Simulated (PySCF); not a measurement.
Al(All)(Me)(NMe2), SMILES C=C[CH2][Al]([CH3])[N](C)C, GFN2-xTB optimised geometry.

```
22

Al    -0.26     0.14     0.00
C      1.76     0.14     0.00
C      2.26     1.52    -0.25
C      2.63     2.37     0.69
H      2.14    -0.54    -0.77
H      2.13    -0.23     0.97
H      2.29     1.83    -1.28
H      2.61     2.11     1.74
H      2.97     3.37     0.46
C     -1.35     1.81     0.00
H     -0.69     2.69     0.04
H     -2.03     1.88     0.85
H     -1.97     1.91    -0.90
N     -1.06    -1.48     0.01
C     -0.38    -2.75     0.07
C     -2.50    -1.64    -0.05
H     -0.68    -3.32     0.96
H     -0.59    -3.37    -0.81
H      0.70    -2.58     0.12
H     -2.81    -2.21    -0.93
H     -2.88    -2.17     0.84
H     -2.97    -0.66    -0.09
```

Density from B3LYP/def2-SVP run with PySCF at that geometry.

Minimum of the electron density along straight lines between bonded atoms, close to the bond critical point (lines longer than 1.1 times the sum of covalent radii, or with two minima, are not listed):

```csv
bond,length / Å,ρ at the minimum / e bohr⁻³,∇²ρ there / e bohr⁻⁵,position (fraction from the first atom)
Al1–C2,2.024,0.074,0.27,0.40
C2–C3,1.484,0.260,-0.61,0.49
C3–C4,1.325,0.345,-0.94,0.51
C2–H5,1.097,0.266,-0.91,0.62
C2–H6,1.097,0.266,-0.91,0.62
C3–H7,1.084,0.281,-1.05,0.63
C4–H8,1.078,0.281,-1.05,0.63
C4–H9,1.077,0.282,-1.07,0.63
Al1–C10,1.990,0.079,0.31,0.40
C10–H12,1.094,0.265,-0.91,0.62
C10–H13,1.095,0.265,-0.91,0.62
Al1–N14,1.804,0.090,0.62,0.42
N14–C15,1.451,0.271,-0.76,0.60
N14–C16,1.450,0.272,-0.76,0.60
C15–H17,1.097,0.275,-1.01,0.63
C15–H18,1.097,0.275,-1.01,0.63
C15–H19,1.091,0.280,-1.05,0.63
C16–H20,1.097,0.275,-1.01,0.63
C16–H21,1.097,0.275,-1.01,0.63
C16–H22,1.090,0.280,-1.05,0.63
```
